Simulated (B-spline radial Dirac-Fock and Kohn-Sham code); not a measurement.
Method: ΔSCF Dirac-Fock with Breit, self-energy and vacuum polarisation, finite nucleus, configuration average. Computed with a radial finite-basis atomic code. Free atoms and ions in their tabulated ground configurations, energies from the vacuum level.

Q: Order these levels by binding energy, lowest first.
A. Zn⁶⁺ 1s
B. Pa⁵⁺ 3p1/2
C. Sg⁵⁺ 3s
D. I⁵⁺ 2p1/2
E. Ce⁷⁺ 2s
F. No⁵⁺ 3s

A: D (4924.9 eV), B (5076.4 eV), E (6666.1 eV), F (7765.2 eV), C (8792.4 eV), A (9804.2 eV).
